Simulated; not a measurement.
Results of a calculation; reference values are marked as such.
Bk IV, 94 electrons, occupied as [Rn] 5f8 (the NIST ground configuration).

Level of theory: scalar-relativistic Kohn-Sham, PBE, spin-unpolarised, spherical densities, finite nucleus; Fermi nuclear charge, rms radius 5.82 fm (estimated from 0.836 A^(1/3) + 0.57 fm) (a radial shooting solver on a logarithmic mesh with Libxc functionals).

Energy parts (Ry):
part                        energy
total                  -64093.0563
kinetic                 77078.7368
electron-nucleus      -163614.2129
Hartree                 23480.2285
exchange-correlation    -1037.8086

Orbitals (lengths in bohr, moments of r in powers of bohr; <r^-3> diverges for s and p1/2; r(max) is where P^2 peaks):
| orbital | occ. | eigenvalue (Ry) | <1/r> | r(max) | <r^-3> |
|---|---|---|---|---|---|
| 1s | 2 | -9708.257 | 135.3 | 0.007360 | - |
| 2s | 2 | -1854.849 | 31.93 | 0.04444 | - |
| 2p | 6 | -1511.874 | 25.86 | 0.03857 | 59690 |
| 3s | 2 | -477.8232 | 11.71 | 0.1262 | - |
| 3p | 6 | -383.7627 | 10.02 | 0.1303 | 14780 |
| 3d | 10 | -308.5228 | 9.236 | 0.1068 | 1561 |
| 4s | 2 | -127.0090 | 5.128 | 0.2803 | - |
| 4p | 6 | -96.33799 | 4.448 | 0.3021 | 3998 |
| 4d | 10 | -67.70422 | 4.016 | 0.3047 | 389.0 |
| 4f | 14 | -38.20113 | 3.678 | 0.2619 | 88.89 |
| 5s | 2 | -30.44914 | 2.355 | 0.5743 | - |
| 5p | 6 | -20.71777 | 2.015 | 0.6407 | 1004 |
| 5d | 10 | -11.07791 | 1.688 | 0.7168 | 81.47 |
| 6s | 2 | -6.04486 | 1.008 | 1.206 | - |
| 6p | 6 | -3.71632 | 0.7949 | 1.450 | 162.0 |
| 5f | 8 | -2.33841 | 1.143 | 0.8891 | 9.501 |

The highest occupied level is 5f at -31.816 eV. For comparison, the ionisation energy in NIST's Atomic Spectra Database is 36.0 eV (semi-empirical). In exact Kohn-Sham theory the highest level is minus the ionisation energy, but local and semilocal functionals leave it too shallow, through self-interaction and a potential that decays too fast; potentials with the right tail come closer. The electron density at the nucleus is 1.055e+07 e/bohr^3 (large components only).

Beside tabulated values, note that spin-unpolarised runs miss the spin-polarisation part of the exchange energy of open shells, and scalar-relativistic runs lack spin-orbit coupling.

The calculation behind this needed 0.18 s on one thread (processor not recorded).
